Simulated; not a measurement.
Neutral lawrencium inside a hard spherical wall (all orbitals vanish at R), configuration held at [Rn] 5f14 7s2 7p1 and not refilled when levels cross. Method: scalar-relativistic Kohn-Sham, LDA (Slater exchange, Perdew-Wang correlation), spin-polarised, spherical densities, finite nucleus; open shells are filled with parallel spins first (spin-orbit coupling, left out, can overturn this in heavy ions); Fermi nuclear charge, rms radius 5.95 fm (estimated from 0.836 A^(1/3) + 0.57 fm); computed with a radial shooting solver on a logarithmic mesh with Libxc functionals. Eigenvalues in eV for spin up, with the zero of energy where the potential of the charges vanishes at infinity; a dash marks a level that is unbound or too diffuse for the functional's potential to be trusted. A positive occupied level is held by the wall or, in an anion where self-interaction has pushed it up, behind a barrier. The pressure on the wall is -dE/dV.

R (bohr)  E (hartree)  kinetic (hartree)    e(6p)    e(5f)   e(7s)  e(6d, empty)   e(7p)  e(6f, empty)  pressure (GPa)
free      -37474.1795          46563.812  -32.635  -14.493  -6.885        -3.291  -2.145             -               0
15        -37474.1794          46563.813  -32.618  -14.476  -6.872        -3.276  -2.132         1.711         0.00101
12        -37474.1783          46563.821  -32.533  -14.390  -6.807        -3.204  -2.054         2.553          0.0149
10        -37474.1741          46563.845  -32.331  -14.185  -6.660        -3.033  -1.837         3.670          0.0960
8         -37474.1538          46563.953  -31.749  -13.592  -6.235        -2.535  -1.086         5.904           0.760
7         -37474.1202          46564.123  -31.094  -12.918  -5.710        -1.950  -0.109         7.955            2.44
6         -37474.0345          46564.523  -29.925  -11.703  -4.602        -0.828   1.937        11.334            8.73
3.5       -37472.0482          46572.404  -20.192   -0.917  13.513        11.919  31.668        40.819             541
2.5       -37464.1063          46602.780    1.254   21.639  69.873        43.493  109.05        96.398            6890
2         -37446.5954          46665.624   39.618   54.826  170.26        97.765  233.05        176.09           35900
1.5       -37377.4868          46898.658   173.42   143.38  477.52        271.78  589.04        390.20          287000

Time and hardware: 11 timed runs behind this needed 0.34 to 0.43 s of wall time each (median 0.38 s), on one thread (processor not recorded).
